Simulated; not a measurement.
Program: an electronic-structure code. Geometries: PBE0-D4/def2-TZVP. ΔE: electronic, gas phase. CCSD(T)/CBS adds triple-zeta CCSD(T) − MP2 to the extrapolated MP2 energy (def2 sets, frozen cores). This one scheme is used for every species. Functionals use def2-TZVPP. For Br outer-core shells are correlated without core-valence functions, which leaves a few kJ/mol of doubt a bond. Scalar relativity is left out up to krypton. One conformer a species, not always the lowest.

Consider the ligand exchange at a B–Br bond: `BrB1C[SiH2]1` + NH₃ → `NB1C[SiH2]1` + HBr.

`BrB1C[SiH2]1`:

```xyz
8

Br   -0.619   -1.949   -2.067
B    -0.491   -0.556   -0.801
C    -0.357   -0.511    0.700
Si    0.543    0.963   -0.239
H    -1.044    0.144    1.245
H    -0.034   -1.350    1.312
H    -0.011    2.233    0.280
H     2.013    1.025   -0.429
```

NH₃:

Cartesian coordinates in Å:
```
N -0.095 -0.217 -0.153
H -0.845 0.403 0.126
H 0.364 -0.528 0.694
H 0.576 0.342 -0.666
```

`NB1C[SiH2]1`:

Cartesian coordinates in Å:
```
N 1.802 0.488 -0.419
B 0.492 0.204 -0.112
C -0.424 -1.039 0.115
Si -1.365 0.606 0.300
H 2.151 1.427 -0.514
H 2.498 -0.226 -0.570
H -0.663 -1.673 -0.739
H -0.272 -1.633 1.017
H -2.378 0.906 -0.741
H -1.842 0.940 1.664
```

HBr:

Cartesian coordinates in Å:
```
Br 0.243 -0.501 0.441
H -0.243 0.501 -0.441
```

CCSD(T)/CBS gives -10.2 kcal/mol.

**Question.** Another level gave -11.8 kcal/mol. Which?
A. ωB97X-V/def2-TZVPP
B. B2PLYP/def2-TZVPP
C. LDA (SPW92)/def2-TZVPP
D. RPA@PBE/def2-TZVPP

**Answer.** B. B2PLYP -11.8, ωB97X-V -12.8, RPA@PBE/def2-TZVPP -10.2, LDA (SPW92) -14.1 kcal/mol.

Largest T1 diagnostic among the species: 0.013.

From BLYP to BHLYP (50 % exact exchange), in def2-TZVPP and without D4, ΔE moves by −1.3 kcal/mol. Leaving LDA and LC-ωPBE aside and taking each functional with its dispersion term where it has one, the values, not all of them listed here, spread over 3.6 kcal/mol, from CAM-B3LYP-D4 to revPBE-D4. LDA lies −2.7 kcal/mol from PBE without D4.

CCSD(T)/CBS has its own doubt, a few kJ/mol and more with outer-core shells, so smaller differences from it don't rank the levels.

Wall-clock times of runs on species here (2 to 10 atoms): revPBE-D4/def2-TZVPP single point (4 runs), 0.56 to 2.8 s each; LC-wPBE/def2-TZVPP single point (4 runs), 0.55 to 3.4 s each; CAM-B3LYP-D4/def2-TZVPP single point (4 runs), 0.53 to 4.3 s each; B3LYP-D4/def2-TZVPP single point (4 runs), 0.55 to 5.5 s each; PBE0-D4/def2-TZVP relaxation (4 runs), 2.4 to 55 s each; PBE0-D4/def2-TZVP vibrational analysis (4 runs), 3.5 s to 2.5 min each. They ran on 2 threads of various AMD EPYC and Arm Neoverse processors. The hosts were shared with other jobs. The program was a development build.
